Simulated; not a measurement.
Species: Tm II. Configuration: [Xe] 4f13 6s1 (the NIST ground configuration).

Calculated with a radial shooting solver on a logarithmic mesh with Libxc functionals: Dirac Kohn-Sham, revPBE, spin-unpolarised, spherical densities, finite nucleus; open shells are shared between the two j in proportion to 2j + 1; Fermi nuclear charge, rms radius 5.2256 fm.

Energy parts (Ry):
| part | energy |
|---|---|
| total | -27161.5511 |
| kinetic | 30068.6511 |
| electron-nucleus | -67287.8043 |
| Hartree | 10631.7104 |
| exchange-correlation | -574.1082 |

Orbitals (lengths in bohr, moments of r in powers of bohr; <r^-3> diverges for s and p1/2; r(max) is where P^2 peaks):
orbital	occ.	eigenvalue (Ry)	r(max)	<r^-3>	<r>	<1/r>
1s1/2	2	-4351.941	0.01261	-	0.02001	79.07
2s1/2	2	-734.2426	0.07207	-	0.08430	19.05
2p1/2	2	-699.9117	0.05403	-	0.07008	19.03
2p3/2	4	-627.8752	0.06035	12820	0.07747	16.42
3s1/2	2	-165.3888	0.2035	-	0.2205	6.980
3p1/2	2	-150.2704	0.1912	-	0.2103	6.895
3p3/2	4	-135.0582	0.2043	2814	0.2241	6.228
3d3/2	4	-109.2565	0.1611	480.3	0.1973	6.114
3d5/2	6	-105.9318	0.1648	418.0	0.2016	5.952
4s1/2	2	-32.96953	0.4648	-	0.4978	2.919
4p1/2	2	-26.88704	0.4665	-	0.5062	2.810
4p3/2	4	-23.45567	0.4945	634.8	0.5381	2.578
4d3/2	4	-13.44772	0.4963	92.99	0.5651	2.356
4d5/2	6	-12.82349	0.5053	79.43	0.5765	2.299
5s1/2	2	-4.40559	1.093	-	1.231	1.084
5p1/2	2	-2.76782	1.194	-	1.391	0.9481
5p3/2	4	-2.34801	1.283	75.70	1.505	0.8659
4f5/2	5.57143	-0.76064	0.4933	11.76	0.7940	1.706
4f7/2	7.42857	-0.67268	0.4988	11.16	0.8161	1.673
6s1/2	1	-0.66386	3.122	-	3.610	0.3481

The highest occupied level is 6s1/2 at -9.032 eV. Summed over all electrons, <r^2> = 51.89 bohr^2, which gives a Langevin (diamagnetic) susceptibility term of -41.1 x 10^-6 cm^3/mol. The electron density at the nucleus is 9.502e+05 e/bohr^3. For comparison, the ionisation energy in NIST's Atomic Spectra Database is 12.07 eV (semi-empirical). In exact Kohn-Sham theory the highest level is minus the ionisation energy, but local and semilocal functionals leave it too shallow, through self-interaction and a potential that decays too fast; potentials with the right tail come closer.

Beside tabulated values, note that spin-unpolarised runs miss the spin-polarisation part of the exchange energy of open shells.

Timing: the calculation behind this took 0.17 s of wall time on one thread (processor not recorded).
